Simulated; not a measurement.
Results of a calculation; reference values are marked as such.
Neutral seaborgium inside a hard spherical wall (all orbitals vanish at R), configuration held at [Rn] 5f14 6d4 7s2 and not refilled when levels cross. Level of theory: scalar-relativistic Kohn-Sham, LDA (Slater exchange, Perdew-Wang correlation), spin-polarised, spherical densities, point nucleus; open shells are filled with parallel spins first (spin-orbit coupling, left out, can overturn this in heavy ions) (a radial shooting solver on a logarithmic mesh with Libxc functionals). Eigenvalues in eV for spin up, with the zero of energy where the potential of the charges vanishes at infinity; a dash marks a level that is unbound or too diffuse for the functional's potential to be trusted. A positive occupied level is held by the wall or, in an anion where self-interaction has pushed it up, behind a barrier. The pressure on the wall is -dE/dV.

R (bohr),E (hartree),kinetic (hartree),e(6p),e(5f),e(7s),e(6d),"e(7p, empty)","e(7d, empty)",pressure (GPa)
free,-40514.8224,51859.672,-40.893,-29.611,-7.649,-4.483,-1.469,-,0
20,-40514.8224,51859.673,-40.893,-29.611,-7.649,-4.483,-1.469,0.872,< 0.0001
15,-40514.8224,51859.673,-40.893,-29.611,-7.648,-4.483,-1.465,1.351,< 0.0001
7,-40514.8097,51859.783,-40.374,-29.073,-7.239,-4.027,-0.279,7.093,0.773
5,-40514.6541,51860.706,-37.658,-26.173,-4.572,-1.507,4.920,18.959,20.8
3.5,-40513.4610,51866.131,-29.430,-16.903,8.455,7.942,26.801,55.160,396
2,-40491.8947,51953.229,26.168,38.319,147.85,85.709,213.33,288.70,32300

Cost: 7 timed runs behind this needed 0.37 to 0.45 s of wall time each (median 0.39 s), on one thread (processor not recorded).
